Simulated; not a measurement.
The first iterations of a band of CH4OSSi (8 atoms, charge 0, multiplicity 1).

Method: RKS r2SCAN-D4/def2-SVP.

```json
{
  "movable images": "7",
  "climbing image": "yes",
  "spring": "5.0 eV/Å²",
  "optimiser": "quadratic models (default)",
  "start path": "through a guess of the saddle point",
  "force threshold": "0.03 eV/Å",
  "iteration limit": "60",
  "end points": "relaxed"
}
```

Image 0:

```xyz
8
Properties=species:S:1:pos:R:3
O -1.131 0.432 -0.887
C -0.232 -0.173 -0.091
Si 1.046 0.687 0.885
S -0.586 -1.865 0.148
H -0.875 1.364 -0.993
H 1.603 1.701 -0.078
H 2.073 -0.354 1.208
H -1.899 -1.793 -0.193
```

Image 8:

```xyz
8
Properties=species:S:1:pos:R:3
O -1.190 0.041 -1.390
C -0.532 -0.288 -0.433
Si 0.801 0.886 0.332
S -0.718 -1.883 0.400
H 0.082 2.097 0.821
H 1.743 1.253 -0.762
H 1.518 0.211 1.452
H -1.705 -2.318 -0.419
```

| iteration | highest image above the first end (eV) | largest band force component (eV/Å) |
| --- | --- | --- |
| 1 | 2.829 | 6.165 |
| 2 | 1.946 | 3.549 |
| 3 | 1.665 | 7.532 |
| 4 | 1.500 | 1.272 |
| 5 | 1.027 | 1.118 |

Question: Does the band converge within its limit, and where does its top end?

Answer: It converged. It ended after 17 iterations with the highest image 0.935 eV above the first end. Neighbouring images differ by up to 1.6 eV, so the band resolves the path poorly. A vibrational analysis at the climbing image gives one clearly imaginary mode, 1206i cm⁻¹: a first-order saddle point. The orbitals stay closed-shell, which can raise the energy where a bond breaks towards radicals; this wasn't checked here.

Time of the run: 2.9 min on 2 threads of Intel(R) Xeon(R) Platinum 8488C (Sapphire Rapids) (shared host), peak memory 0.17 GiB.
